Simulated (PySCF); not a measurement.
C₃HClF₂. Atoms are numbered in the order given.

```xyz
7

F     -2.1648     0.1840     1.0814
C     -1.4390    -0.0283     0.0000
F     -2.1648     0.1840    -1.0814
C     -0.1885    -0.4087     0.0000
C      1.0641    -0.7770     0.0000
Cl     2.4092     0.3408     0.0000
H      1.3911    -1.8221     0.0000
```

Coordinates come from a B3LYP-D3(BJ)/def2-SVP optimisation.

Method: PBE0/def2-TZVP (PySCF).

ESP charges are fitted to the potential on shells at 1.4 to 2.0 van der Waals radii. Atomic charges (e):

| atom | IAO | ESP fit | meta-Löwdin |
|---|---|---|---|
| F1 | -0.24 | -0.13 | -0.23 |
| C2 | 0.57 | 0.38 | 0.54 |
| F3 | -0.24 | -0.13 | -0.23 |
| C4 | -0.15 | -0.14 | -0.15 |
| C5 | -0.13 | -0.17 | -0.08 |
| Cl6 | -0.01 | -0.03 | -0.03 |
| H7 | 0.19 | 0.21 | 0.16 |

Problem. Give the Mayer and Wiberg (Löwdin basis) orders of the bonds. (The exact figures need the calculation; the answer reports its results.)

Solution. 
| bond | Mayer | Wiberg |
|---|---|---|
| F1–C2 | 1.16 | 1.80 |
| C2–F3 | 1.16 | 1.80 |
| C2–C4 | 1.84 | 1.95 |
| C4–C5 | 1.91 | 2.12 |
| C5–Cl6 | 1.16 | 1.70 |
| C5–H7 | 0.93 | 0.85 |
